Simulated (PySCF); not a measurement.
**Computed properties of Al2(mu-NH2)2(Me)4 (C₄H₁₆Al₂N₂), SMILES [CH3][Al]([CH3])[NH2].[CH3][Al]([CH3])[NH2] (of the two monomers; the molecule is their bridged dimer), neutral, multiplicity 1**

Al2(mu-NH2)2(Me)4 (C4H16Al2N2), SMILES [Al]([NH2])([CH3])[CH3].[CH3][Al]([CH3])[NH2] (of the two monomers; the molecule is their bridged dimer), neutral, multiplicity 1. Coordinates come from a ωB97X-D3(BJ)/def2-SVP optimisation. The isomer is the one that the SMILES or the coordinates give; other isomers of the formula were not compared. One conformer was computed; it need not be the lowest. All values are computed for the isolated molecule unless a solvent is named; none is compared with measurement here.

**Structure.** The optimised structure has D2h symmetry. All 66 harmonic modes at ωB97X-D3(BJ)/def2-SVP (PySCF) are real, so it is a minimum.

**Vibrations.** The strongest infrared lines (harmonic, unscaled, degenerate partners summed) lie at 832 cm⁻¹ (653 km/mol, H 69 %, N 26 %), 781 cm⁻¹ (338 km/mol, Al 38 %, H 36 %, C 13 %, N 13 %), 741 cm⁻¹ (266 km/mol, H 49 %, Al 25 %, C 18 %). The softest mode is at 29 cm⁻¹ and the zero-point energy is 125.1 kcal/mol.

**Electronic structure.** HF/def2-SVP (PySCF) places the frontier levels at -10.41 and 3.50 eV, a gap of 13.91 eV, and gives a dipole moment of 0.00 D and a mean polarisability of 91.7 bohr³.

**Excitations.** TDA-ωB97X/def2-SVP (PySCF) has S1 at 7.82 eV (158 nm, f = 0.000, dark); the most intense of the 10 singlets computed lies at 7.85 eV (f = 0.27). T1 (TDA) is at 7.40 eV, 0.42 eV under S1. No vertical singlet excitation falls in the visible range (under 3.1 eV).

**NMR.** GIAO shifts at B3LYP/pcSseg-1 (PySCF) (non-relativistic, atoms alike by connectivity averaged): ¹³C at -10.1 ppm against TMS; ¹H from -0.4 to 0.7 ppm against TMS.
